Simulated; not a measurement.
A nudged elastic band was laid between two geometries of CH6BNO (10 atoms, charge 0, multiplicity 1).

These are results of an electronic-structure code, RKS PBE0/6-31G, not measurements.

```yaml
movable_images: 7
climbing_image: yes
spring: 5.0 eV/Å²
optimiser: quadratic models (default)
start_path: through a guess of the saddle point
force_threshold: 0.03 eV/Å
iteration_limit: 60
end_points: relaxed
```

Image 0:

```xyz
10
Properties=species:S:1:pos:R:3
B -1.192 0.822 -0.660
N 0.031 0.651 -0.006
C 0.455 -0.532 0.715
O 1.608 -1.151 0.125
H -1.414 1.850 -1.229
H -1.988 -0.074 -0.635
H 0.728 1.386 -0.022
H -0.401 -1.213 0.762
H 0.775 -0.283 1.728
H 1.396 -1.456 -0.777
```

Image 8:

```xyz
10
Properties=species:S:1:pos:R:3
B -1.222 0.828 -0.673
N -0.003 0.634 -0.013
C 0.400 -0.580 0.669
O 1.127 -1.507 -0.157
H -1.417 1.864 -1.239
H -2.043 -0.041 -0.638
H 0.696 1.367 -0.031
H -0.493 -1.125 0.969
H 0.983 -0.319 1.563
H 1.973 -1.120 -0.449
```

Problem. Which bonds break or form, and what moves?

Solution. No bond is made or broken. The dihedral N2–C3–O4–H10 goes from -63 to 64°.

Problem. What energy profile does the band end with?

Solution. It converged. The highest image is number 5 of 0 to 8, 3.7 kcal/mol above the first end and 0.8 kcal/mol above the last; the last end lies 2.8 kcal/mol above the first. A vibrational analysis at the climbing image gives one clearly imaginary mode, 335i cm⁻¹: a first-order saddle point. Limits of this set-up: no polarisation functions.

```
image  path coordinate (Å)  energy (kcal/mol)  dihedral N2–C3–O4–H10 (°)
    0                 0.00                0.0                        -63
    1                 0.18                0.2                        -55
    2                 0.37                0.9                        -40
    3                 0.55                2.1                        -23
    4                 0.73                3.3                         -4
    5                 0.91                3.7                         14
    6                 1.15                3.3                         37
    7                 1.38                2.9                         56
    8                 1.62                2.8                         64
```

Problem. What is the geometry of the highest image?

Solution. 
```xyz
10
Properties=species:S:1:pos:R:3
B -1.160 0.784 -0.702
N 0.030 0.616 0.020
C 0.413 -0.575 0.750
O 1.259 -1.467 -0.010
H -1.343 1.811 -1.286
H -1.961 -0.104 -0.707
H 0.707 1.369 0.053
H -0.486 -1.134 1.010
H 0.938 -0.291 1.669
H 1.604 -1.008 -0.797
```

Problem. What are the harmonic wavenumbers there?

Solution. 335i, 125, 369, 401, 557, 855, 892, 975, 1015, 1033, 1156, 1207, 1287, 1313, 1359, 1455, 1547, 1573, 2617, 2710, 3080, 3170, 3612, 3715 cm⁻¹.

Time of the run: 110 s on 1 thread of Arm Neoverse V1 (shared host), peak memory 0.11 GiB.
